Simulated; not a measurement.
Starting geometry of a relaxation: H8O3Si3 (intended: SMILES O[SiH2][Si](O)(O)[SiH3]), positions of Si3 and O5 exchanged.

```xyz
14

O      1.1188    -1.8637    -1.5529
Si     1.6420    -0.4822    -0.6795
Si     0.3834     2.0793     0.8589
O     -0.9909     1.2389    -1.4370
O     -0.1333     0.7149    -0.0459
Si    -1.4610    -0.5659     1.2129
H      0.6646    -1.4967    -2.3527
H      2.5107     0.3427    -1.5323
H      2.3857    -0.9108     0.5140
H     -1.7387     1.7819    -1.0812
H      0.8646     1.6986     1.6363
H     -0.7189    -1.0119     2.4013
H     -1.8879    -1.7358     0.4314
H     -2.6389     0.2106     1.6266
```
Charge 0, spin multiplicity 1.

Level of theory: PBE0/def2-TZVP, restricted.

After 33 energy evaluations the energy has fallen by 342.6 kcal/mol and it rearranges. Against the start: Newly counted as bonds: Si2–O5 (2.23 → 1.69 Å), Si3–O4 (2.80 → 1.68 Å), O5–Si6 (2.23 → 1.68 Å). The end point (C1): minimum.

Final geometry:
```xyz
14

O      1.2084    -2.0344    -1.0315
Si     1.3189    -0.4719    -0.5420
Si    -0.0775     1.9630     0.7336
O     -0.5493     2.5155    -0.7779
O     -0.1255    -0.0719     0.2379
Si    -1.3307    -0.8986     1.0639
H      0.7319    -2.2301    -1.8396
H      1.4486     0.4364    -1.6948
H      2.4120    -0.4622     0.4430
H     -1.4493     2.8465    -0.7905
H      1.4100     1.7941     0.3717
H     -0.9591    -1.0328     2.4894
H     -1.4607    -2.2336     0.4325
H     -2.5775    -0.1200     0.9042
```

Another start of this set ends 11.1 kcal/mol lower at this level (the intended structure, SMILES O[SiH2][Si](O)(O)[SiH3]; C1). Bonds are judged by distance (1.2 times the sum of covalent radii, 1.32 for bridging hydrogen, 1.5 where pieces are held stiffly; atoms across a flat four-ring of two O, N, S or halogen bridges, and doubly bridged s-block atoms, are not joined).
